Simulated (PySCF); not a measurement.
H4Al2Br2, singlet, at a GFN2-xTB geometry (such geometries of metal compounds can be far from the true shape), atoms displaced at random by about 0.08 Å a coordinate; R2SCAN/STO-3G, gradient in PySCF.

Here is a job for PySCF.
```python
from pyscf import gto, scf, dft

mol = gto.Mole()
mol.atom = '''
    Al    1.51564137    0.02395549   -0.09059399
    Al   -1.59956013   -0.03493011   -0.13868732
    Br   -0.01336073    1.85083712   -0.02446835
    H     2.38072660   -0.03184692    1.37263966
    H     2.27846368    0.01950506   -1.42496587
    Br   -0.10588664   -1.80975945    0.00033307
    H    -2.29930306    0.02705751    1.30328056
    H    -2.25187576    0.01765733   -1.46011619
'''
mol.basis = 'sto-3g'
mol.verbose = 4
mol.build()

mf = dft.RKS(mol)
mf.xc = 'r2scan'
mf.grids.level = 1
mf.kernel()
g = mf.nuc_grad_method()
g.grid_response = False
grad = g.kernel()
```

The log (banner, timings and long lists left out):

```
PySCF version 2.14.0

[INPUT] verbose = 4
[INPUT] num. atoms = 8
[INPUT] num. electrons = 100
[INPUT] charge = 0
[INPUT] spin (= nelec alpha-beta = 2S) = 0
[INPUT] symmetry False subgroup None
[INPUT] Mole.unit = angstrom
[INPUT] Symbol           X                Y                Z      unit          X                Y                Z       unit  Magmom
[...]
nuclear repulsion = 676.803994395699
number of shells = 30
number of NR pGTOs = 174
number of NR cGTOs = 58
basis = sto-3g
ecp = {}

******** <class 'pyscf.dft.rks.RKS'> ********
method = RKS
initial guess = minao
damping factor = 0
level_shift factor = 0
DIIS = <class 'pyscf.scf.diis.CDIIS'>
diis_start_cycle = 1
diis_space = 8
diis_damp = 0
SCF conv_tol = 1e-09
SCF conv_tol_grad = None
SCF max_cycles = 50
direct_scf = True
direct_scf_tol = 1e-13
XC library pyscf.dft.libxc version 7.1.2
    S. Lehtola, C. Steigemann, M. J. T. Oliveira, and M. A. L. Marques,  SoftwareX 7, 1–5 (2018)
XC functionals = r2scan
    J. W. Furness, A. D. Kaplan, J. Ning, J. P. Perdew, and J. Sun,  J. Phys. Chem. Lett. 11, 8208–8215 (2020)
    J. W. Furness, A. D. Kaplan, J. Ning, J. P. Perdew, and J. Sun,  J. Phys. Chem. Lett. 11, 9248–9248 (2020)
    J. W. Furness, A. D. Kaplan, J. Ning, J. P. Perdew, and J. Sun,  J. Phys. Chem. Lett. 11, 8208–8215 (2020)
    J. W. Furness, A. D. Kaplan, J. Ning, J. P. Perdew, and J. Sun,  J. Phys. Chem. Lett. 11, 9248–9248 (2020)
radial grids:
    Treutler-Ahlrichs [JCP 102, 346 (1995); DOI:10.1063/1.469408] (M4) radial grids

becke partition: Becke, JCP 88, 2547 (1988); DOI:10.1063/1.454033
pruning grids: <function nwchem_prune>
grids dens level: 1
symmetrized grids: False
atomic radii adjust function: <function treutler_atomic_radii_adjust>
small_rho_cutoff = 0
Set gradient conv threshold to 3.16228e-05
Initial guess from minao.
tot grids = 37256
init E= -5566.54454468388
[...]
cycle= 1 E= -5573.62188298477  delta_E= -7.08  |g|= 0.448  |ddm|= 2.92
[...]
cycle= 2 E= -5573.654543011  delta_E= -0.0327  |g|= 0.396  |ddm|= 1.82
[...]
cycle= 3 E= -5573.72330534502  delta_E= -0.0688  |g|= 0.0204  |ddm|= 0.822
[...]
cycle= 4 E= -5573.72347147531  delta_E= -0.000166  |g|= 0.00802  |ddm|= 0.0588
[...]
cycle= 5 E= -5573.72350819921  delta_E= -3.67e-05  |g|= 0.000531  |ddm|= 0.0203
[...]
cycle= 6 E= -5573.72350832732  delta_E= -1.28e-07  |g|= 0.000156  |ddm|= 0.00146
[...]
cycle= 7 E= -5573.72350833959  delta_E= -1.23e-08  |g|= 1.02e-05  |ddm|= 0.000366
[...]
cycle= 8 E= -5573.72350833962  delta_E= -3.91e-11  |g|= 3.31e-06  |ddm|= 2.94e-05
[...]
Extra cycle  E= -5573.72350833963  delta_E= -9.09e-12  |g|= 2.26e-06  |ddm|= 1.38e-05
converged SCF energy = -5573.72350833963

******** <class 'pyscf.grad.rks.Gradients'> for <class 'pyscf.dft.rks.RKS'> ********
unit = Eh/Bohr
grid_response = False
--------------- RKS gradients ---------------
         x                y                z
0 Al    -0.0469724782     0.0046687156    -0.0452831329
1 Al     0.0218446359    -0.0197155486    -0.0517787854
2 Br     0.0049311162     0.0260121026     0.0043547307
3 H     0.0354360170    -0.0020889979     0.0525368925
4 H     0.0142662392     0.0014263235    -0.0114494685
5 Br    -0.0162473482    -0.0123970556     0.0057979208
6 H    -0.0148873565     0.0014560721     0.0370037572
7 H     0.0018404715     0.0003420729     0.0090520862
----------------------------------------------
```
